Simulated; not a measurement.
C₃H₇B (`BC1CC1`). Charge 0, multiplicity 1.

| atom | x (Å) | y (Å) | z (Å) |
| --- | --- | --- | --- |
| B1 | 1.4803 | -0.0462 | 0.6275 |
| C2 | 0.1134 | -0.5712 | 0.2262 |
| C3 | -1.0575 | 0.4189 | 0.2551 |
| C4 | -0.5246 | -0.0028 | -1.0455 |
| H5 | 1.7593 | 1.0922 | 0.3660 |
| H6 | 2.2861 | -0.7253 | 1.1965 |
| H7 | -0.1683 | -1.5956 | 0.4443 |
| H8 | -0.8485 | 1.4227 | 0.6019 |
| H9 | -2.0050 | 0.0116 | 0.5845 |
| H10 | -1.0967 | -0.7069 | -1.6362 |
| H11 | 0.0616 | 0.7027 | -1.6202 |

(1) What are the harmonic wavenumbers in cm⁻¹ at PBE0-D4/def2-TZVP (finite differences of forces, unscaled)? (Best estimate.)

(2) Is this a minimum?

(3) Give the ideal-gas thermochemistry at 298.15 K and 1 bar (rigid rotor, harmonic oscillator; point group Cs, symmetry number 1).

Results:

(1) The program gave: 102, 332, 364, 772, 796, 810, 866, 886, 984, 1026, 1051, 1083, 1133, 1134, 1205, 1232, 1236, 1392, 1465, 1501, 2561, 2641, 3156, 3159, 3173, 3237, 3252.

(2) Yes, all 27 modes are real.

(3) Zero-point energy 242.5 kJ/mol; H(298) − E = 257.8 kJ/mol; entropy 288.3 J/(mol·K), of which translation 158.6, rotation 99.2, vibration 30.6; G(298) − E = 171.9 kJ/mol.

Wall times of runs on this molecule (11 atoms): PBE0-D4/def2-TZVP relaxation, 23 s; PBE0-D4/def2-TZVP vibrational analysis, 2.6 min. They ran on 2 threads of Arm Neoverse V1. The hosts were shared, and the program was a development build.
